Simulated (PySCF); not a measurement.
**Unknown compound**

Molecular formula: C5H4F4O. Simulated spectra:

1H NMR (500 MHz, computed): δ 6.66 (m, 1H), 4.76 (m, 1H), 4.71 (m, 1H), 3.86 (m, 1H).

13C{1H} NMR (computed): δ 152.1 (C), 140.1 (CH), 134.6 (C), 71.2 (CH2), 51.8 (CH).

- GIAO PBE0/pcSseg-1 shieldings
- geometry from GFN2-xTB
- run in PySCF 2.14
- gas phase, non-relativistic Hamiltonian, a single conformation, equivalent nuclei averaged

δ = σ(ref) − σ, references computed at the same level: TMS for 1H (σ = 31.72 ppm), 13C (σ = 186.93 ppm).

Which candidate is it?
A. C/C=C(/C(=O)F)C(F)(F)F
B. FC1=C(C(F)(F)F)COC1
C. FC1=COC[C@@H]1C(F)(F)F
D. O=C(F)C1(C(F)(F)F)CC1
E. FC(F)(F)[C@]1(F)C=COC1

## Answers

C. 

Rings plus π bonds: 2 (1 ring in the answer). 5 carbon signals for 5 carbons: no two carbons are equivalent. Carbon types of the structure: 2 × C, 2 × CH, 1 × CH2, which accounts for all hydrogens. δC 152.1: β carbon of an enol-ether or enamine type C=C. δC 140.1: alkene carbon bearing oxygen; an sp2 carbon further deshielded by the attached heteroatom. δC 134.6: CF3 carbon; 3 electronegative neighbours deshield it. δC 71.2: sp3 CH2 bonded to O; deshielded by the electronegative neighbour. δH 4.76, 4.71: hydrogen on an sp3 CH2 bonded to O; its carbon carries O, which withdraws density.

The others: FC1=C(C(F)(F)F)COC1 would give 2 signals for carbon-bound and other non-exchanging H, not 4; FC(F)(F)[C@]1(F)C=COC1 has carbons computed at 164.6, 132.9, 108.8, 102.7, 78.5; O=C(F)C1(C(F)(F)F)CC1 would give 4 carbon signals, not 5; C/C=C(/C(=O)F)C(F)(F)F would give 2 signals for carbon-bound and other non-exchanging H, not 4.

Splittings by 19F in the carbon and heteronuclear signals aren't shown, as no couplings were computed. Shifts are as computed. Against solution values, carbons near 30 ppm lie about +3 ppm off and those near 130 ppm about +5 ppm. Of 1211 compounds with measured shifts, 218 miss one by over three times the rms of a fit or turn the order of signals round; such compounds aren't used in these exercises. No couplings were computed; multiplicities are counted from neighbouring protons, with m where these are inequivalent, close in shift, in a saturated or five-membered ring or joined by F or P, and br s for small geminal =CH2 splittings.

Timing: 5 timed runs behind this (PBE0/pcSseg-1 NMR shielding; inputs of 14 atoms) needed 22 to 61 s of wall time each (median 29 s), on one thread of various Arm Neoverse processors (where recorded). Some hosts were shared with other jobs, which can slow a run.
